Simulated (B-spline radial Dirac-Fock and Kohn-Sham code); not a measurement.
Bh⁵⁺ 5s: cross section and angular parameters

System: Bh⁵⁺, [Rn] 5f14 6d2 (predicted ground configuration); threshold 680.0 eV (orbital energy of the model). Method: Dirac-Hartree-Slater photoionisation with a Latter tail; cross sections with all multipoles, angular parameters from the dipole term and its interference with E2. Computed with a radial B-spline solver.

The run's input, task.json:

```json
{"items": [{
  "Z": 107,
  "q": 5,
  "cfg": [[1, 0, 2], [2, 0, 2], [2, 1, 6], [3, 0, 2], [3, 1, 6], [3, 2, 10], [4, 0, 2], [4, 1, 6], [4, 2, 10], [4, 3, 14], [5, 0, 2], [5, 1, 6], [5, 2, 10], [5, 3, 14], [6, 0, 2], [6, 1, 6], [6, 2, 2]],
  "A": 270,
  "rrms": 5.9733,
  "do": "xps",
  "hv": [50.7, 88.9, 100, 112.0, 130.0, 182.0, 200, 233.0, 276.0, 300, 381.0, 459.0, 486.0, 1140.0, 1180.0, 1253.6, 1486.9, 2000, 2030.0, 2330.0, 2984.4, 3290.0, 4680.0, 5480.0, 5560.0, 6620.0, 8290.0, 9251.7, 11600.0]
}]}
```

Launch: `python xray2_run.py task.json out`

For linearly polarised light dσ/dΩ = σ/(4π) [1 + β P₂(cos θ) + (δ + γ cos²θ) sin θ cos φ], with θ from the polarisation vector and φ the angle between the beam and the projection of the electron momentum on the plane normal to the polarisation.

| hν (eV) | σ (kb) | β | γ |
| --- | --- | --- | --- |
| 1140 | 16.4 | 0.406 | 0.472 |
| 1180 | 15.7 | 0.449 | 0.504 |
| 1253.6 | 14.5 | 0.521 | 0.557 |
| 1486.9 | 11.7 | 0.705 | 0.686 |
| 2000 | 7.89 | 0.966 | 0.858 |
| 2030 | 7.73 | 0.976 | 0.865 |
| 2330 | 6.33 | 1.063 | 0.914 |
| 2984.4 | 4.31 | 1.179 | 0.938 |
| 3290 | 3.71 | 1.220 | 0.929 |
| 4680 | ? | ? | ? |
| 5480 | 1.71 | 1.414 | 0.785 |
| 5560 | 1.67 | 1.418 | 0.778 |
| 6620 | 1.24 | 1.462 | 0.671 |
| 8290 | 0.854 | 1.513 | 0.508 |
| 9251.7 | 0.709 | 1.536 | 0.422 |
| 11600 | 0.480 | 1.578 | 0.235 |

Task: Give the values at 4680 eV.

Result: σ = 2.19 kb, β = 1.364, γ = 0.853.
